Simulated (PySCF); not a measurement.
**Computed structure and properties of Lu(CN)3**

System: Lu(CN)3 (singlet in the valence; each metal's 4f electrons, 14 of them, lie in its core potential, out of spins and levels); start: template (D3h). Method: PySCF 2.14.0, RKS PBE0, Lu lcecp-1-SVP with ECP60, C def2-SVP, N def2-SVP; non-relativistic Hamiltonian with scalar-relativistic core potentials where named; density fitting; no spin-orbit coupling.

Input of the relaxation:

```python
mol = gto.M(atom='''
Lu     0.00000     0.00000    -0.00000
C      2.37973     0.00000    -0.00000
N      3.54976     0.00001    -0.00000
C     -1.18987     2.06090     0.00000
N     -1.77488     3.07418     0.00000
C     -1.18986    -2.06091    -0.00000
N     -1.77487    -3.07418    -0.00000''',
    basis={'Lu': 'lcecp-1-SVP', 'C': 'def2-SVP', 'N': 'def2-SVP'},
    ecp={'Lu': 'lcecp-1-SVP'},
    charge=0, spin=0)
mf = dft.RKS(mol, xc='PBE0')
mf.grids.atom_grid = (50, 194)  # f atoms: unpruned, at least (60, 302)
mf = mf.density_fit()  # fitting sets: Lu AutoAux, C def2-universal-JKFIT, N def2-universal-JKFIT
mf.conv_tol = 1e-08; mf.max_cycle = 55
mf.kernel(dm0)  # dm0: converged density of the start geometry
# quasi-Newton relaxation in Cartesian coordinates to a largest gradient under 0.00045 Eh/bohr, steps kept in the point group
```

Run from Python with OMP_NUM_THREADS=2; the lines above give its settings. Where DIIS fails, smearing, a level shift and second-order steps follow.
It took 47 s on 2 threads of Intel(R) Xeon(R) Platinum 8259CL CPU @ 2.50GHz (Skylake/Cascade Lake), on a shared host, from the converged density of the start.

Course of the relaxation:

```csv
step,energy above end (eV),largest force component within the symmetry (eV/Å)
0,0.1399,0.521
1,0.0418,0.762
2,0.0118,0.964
3,0.0003,0.166
4,0.0000,0.020
5,0.0000,0.001
```

Relaxed geometry (D3h):

```xyz
7

Lu    0.0000    0.0000    0.0000
C     2.2911    0.0000    0.0000
N     3.4570    0.0000    0.0000
C    -1.1455    1.9841    0.0000
N    -1.7285    2.9939    0.0000
C    -1.1455   -1.9841    0.0000
N    -1.7285   -2.9939    0.0000
```

```
    contact      Å
Lu1–C2 (CN)  2.291
Lu1–C4 (CN)  2.291
Lu1–C6 (CN)  2.291
```

On the finer grid (75, 302):

The HOMO is -10.01 eV, the LUMO is -3.68 eV and the dipole about the centre of mass is 0.00 D. The set of Mulliken populations of Lu1 outside the core potential is s 2.40, p 6.29, d 0.94, f 0.03 and the D3(BJ) dispersion energy (not in the energies) is -0.153 eV.

```json
{"atom": "Lu1", "Mulliken (e)": "1.34", "Löwdin (e)": "0.80", "spin (e)": "0.00"}
{"atom": "C2", "Mulliken (e)": "-0.36", "Löwdin (e)": "-0.26", "spin (e)": "0.00"}
{"atom": "N3", "Mulliken (e)": "-0.08", "Löwdin (e)": "-0.01", "spin (e)": "0.00"}
{"atom": "C4", "Mulliken (e)": "-0.36", "Löwdin (e)": "-0.26", "spin (e)": "0.00"}
{"atom": "N5", "Mulliken (e)": "-0.08", "Löwdin (e)": "-0.01", "spin (e)": "0.00"}
{"atom": "C6", "Mulliken (e)": "-0.36", "Löwdin (e)": "-0.26", "spin (e)": "0.00"}
{"atom": "N7", "Mulliken (e)": "-0.08", "Löwdin (e)": "-0.01", "spin (e)": "0.00"}
```

The 4f levels lie in the core potential and are missing.

On the grid (50, 194), as all that follows. Harmonic modes: a minimum within the noise of the softest modes; lowest 24 cm⁻¹ (negative: unstable), highest 2292 cm⁻¹, zero-point energy 0.565 eV.

Taking off one CN (charge -1, singlet; the rest: singlet) in vacuum, both parts rigid, costs 9.23 eV; the small basis without counterpoise inflates it. Most of it is the attraction of opposite charges; other ways to part are cheaper, and one spin state was tried for the rest.

Rigid scan of CN along the line from its metal:

distance to C2 (Å), energy (eV) and a bar:
```
     1.99      0.774 #######
     2.09      0.302 ###
     2.19      0.067 #
     2.29      0.000 
     2.39      0.052 
     2.49      0.187 ##
     2.69      0.601 #####
     2.99      1.365 ############
     3.39      2.360 #####################
     3.89      3.372 ##############################
```

One start shape was tried, so this needn't be the lowest isomer.

An lcecp potential fixes the number of 4f electrons, so in runs with it no electron can move into or out of that shell.
